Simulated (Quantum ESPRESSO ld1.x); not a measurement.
Input file for ld1.x (Quantum ESPRESSO 7.5):

```
 &input
    zed=101.0,
    iswitch=1,
    rel=2,
    dft='RXC-VWN',
    config='[He] 2s2 2p2 3s0 3p0',
    rel_dist='energy',
    lsmall=.true.,
    prefix='ld1',
    max_out_wfc=37,
    file_charge='ld1.rho',
 /
```

Command: `OMP_NUM_THREADS=1 ld1.x < ld1.in > ld1.out`

It prints:

```
     Program LD1 v.7.5 starts

     --------------------------- All-electron run ----------------------------

     dirac relativistic calculation

     atomic number is101.00
     dft =RXC-VWN   lsd =0 sic =0 latt =0  beta=0.20 tr2=1.0E-14
     Exchange-correlation= RXC-VWN
                           (   3   2   0   0   0   0   0)
     mesh =2153 r(mesh) =  99.57185 a.u. xmin = -8.00 dx = 0.00800
     1 Ry =  13.60569312 eV, c = 137.03599908

     n l j   nl                  e(Ry)          e(Ha)          e(eV)
     Spin orbit split results
     1 0 0.5 1S 1( 2.00)    -11615.4040     -5807.7020   -158035.6219
     2 0 0.5 2S 1( 2.00)     -2921.0755     -1460.5378    -39743.2569
     2 1 0.5 2P 1( 2.00)     -2880.8414     -1440.4207    -39195.8443
     2 1 1.5 2P 1( 0.00)     -2403.4519     -1201.7260    -32700.6291
     3 0 0.5 3S 1( 0.00)     -1219.1203      -609.5602    -16586.9771
     3 1 0.5 3P 1( 0.00)     -1206.7615      -603.3807    -16418.8266
     3 1 1.5 3P 1( 0.00)     -1067.1380      -533.5690    -14519.1521
     Averaged results
     1 0     1S 1( 2.00)    -11615.4040     -5807.7020   -158035.6219
     2 0     2S 1( 2.00)     -2921.0755     -1460.5378    -39743.2569
     2 1     2P 1( 2.00)     -2562.5817     -1281.2909    -34865.7009
     3 0     3S 1( 0.00)     -1219.1203      -609.5602    -16586.9771
     3 1     3P 1( 0.00)     -1113.6792      -556.8396    -15152.3770

     final scf error:  3.6E-15 reached in  15 iterations

     Etot =  -36006.484450 Ry,  -18003.242225 Ha, -489893.177864 eV

     Ekin =   54039.620507 Ry,   27019.810254 Ha,  735246.493107 eV
     Encl =  -91081.380980 Ry,  -45540.690490 Ha,-1239225.318829 eV
     Eh   =    1178.925420 Ry,     589.462710 Ha,   16040.097479 eV
     Exc  =    -143.649398 Ry,     -71.824699 Ha,   -1954.449620 eV

     normalization and overlap integrals

     s(1S/1S) =  1.000000  <r> =   0.0118  <r2> =    0.0002  r(max) =   0.0068
     s(1S/2S) = -0.000000
     s(1S/3S) = -0.000000
     s(2S/2S) =  1.000000  <r> =   0.0475  <r2> =    0.0027  r(max) =   0.0411
     s(2S/3S) = -0.000000
     s(2P/2P) =  1.000000  <r> =   0.0378  <r2> =    0.0018  r(max) =   0.0292
     s(2P/3P) =  0.000000
     s(2P/2P) =  1.000000  <r> =   0.0485  <r2> =    0.0029  r(max) =   0.0383
     s(2P/3P) =  0.000000
     s(3S/3S) =  1.000000  <r> =   0.1153  <r2> =    0.0154  r(max) =   0.1109
     s(3P/3P) =  1.000000  <r> =   0.1060  <r2> =    0.0132  r(max) =   0.1007
     s(3P/3P) =  1.000000  <r> =   0.1219  <r2> =    0.0173  r(max) =   0.1173

     ------------------------ End of All-electron run ------------------------
```

Run on one thread of a shared host, so times are rough (Intel(R) Xeon(R) Processor @ 2.60GHz): 0.56 s of CPU time, 0.59 s wall, 15 iterations on 2153 mesh points.
